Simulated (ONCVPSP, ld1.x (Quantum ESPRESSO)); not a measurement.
# Pseudopotentials across the periodic table

Generated with ld1.x 7.5 (TM, RRKJ, ultrasoft, PAW), atompaw 4.2 or ONCVPSP 4.0.1. The cutoff is in Ry: for ld1.x and atompaw files where the sum of valence levels is converged to 10 mRy in a Bessel basis, for ONCV files where the hardest occupied wave has 1 mHa per electron of residual kinetic energy. The error is the largest all-electron minus pseudo excitation energy over each file’s own four to seven test configurations (ionisations up to +4, promotions, holes and added fractions of an electron), all of which were solved. The labels leave out finer settings (local radius, basis sizes, second energies), which also bear on the numbers. Spin-polarised tests are not counted. The rows are a selection from randomly drawn settings: files with unsolved tests, undetermined cutoffs or missed reference levels are left out.

A true bound ghost makes a file unfit for plane-wave use even where its test errors are small: the radial tests pick states by their node count and pass the ghost by.

| element | potential | cutoff (Ry) | largest error (meV) | bound ghosts |
| --- | --- | --- | --- | --- |
| S | ultrasoft, PBE, non-relativistic, rc 1.40/1.50/1.60 (spd), local smoothed, core correction no, reference 3s1 3p5 | 18 | +15 | none |
| S | PAW, LDA (PZ), non-relativistic, rc 1.20/1.10/0.95 (spd), local smoothed, core correction yes, reference 3s2 3p3.75 | 45 | -8.6 | s, p |
| Co | ONCV, PW91, scalar-relativistic, rc 1.45/0.85/1.70 (spd), local smoothed, core correction yes, reference 3s2 3p6 3d7 4s1, qcut 10.8/11.4/9.7, projectors 3/2/2 | 96 | +139 | none |
| Zn | ONCV, PBEsol, scalar-relativistic, rc 1.00/0.80/1.10 (spd), local smoothed, core correction yes, reference 3s2 3p6 3d10 4s1.5, qcut 10.8/14.3/17, projectors 2/2/2 | 196 | -4.8 | none |
| Nb | ONCV, PBE, scalar-relativistic, rc 1.45/1.40/2.45 (spd), local smoothed, core correction yes, reference 4s2 4p6 4d4, qcut 6.8/5.1/7, projectors 2/2/1 | 207 | +6.4 | none |
| I | TM semilocal, PBEsol, scalar-relativistic, rc 1.70/1.65/1.40 (spd), local s, core correction yes, reference 5s2 5p5 | 40 | -126 | none |
| Pb | PAW, PBE, scalar-relativistic, rc 2.15/2.70/2.15 (spd), local smoothed, core correction yes, reference 5d10 6s2 6p0.5 | 25 | -55 | none |
| Fr | ONCV, PBE, scalar-relativistic, rc 1.75/4.00/3.20 (spd), local smoothed, core correction no, reference 6s2 6p6 7p1, qcut 3.6/4.1/3.4, projectors 2/3/3 | 75 | -2.1 | none |

Problem. Fill in the row for Ra: TM, PBE, scalar-relativistic, rc 3.90/4.20/4.20 (spd), local s, core correction yes, reference 6d1 7s1 7p0.

Solution. cutoff 6 Ry, largest error -64 meV, bound ghosts: none.

Problem. Fill in the row for Zn: ONCV, LDA (Perdew-Wang 92), scalar-relativistic, rc 1.35/0.65/1.10 (spd), local smoothed, core correction yes, reference 3s2 3p6 3d10 4s2, qcut 11.4/15/12, projectors 2/3/3.

Solution. cutoff 188 Ry, largest error -4.4 meV, bound ghosts: p.

Timing: 10 timed runs behind this took 1.4 to 17 s of wall time each (median 6.8 s), on one thread (processor not recorded).
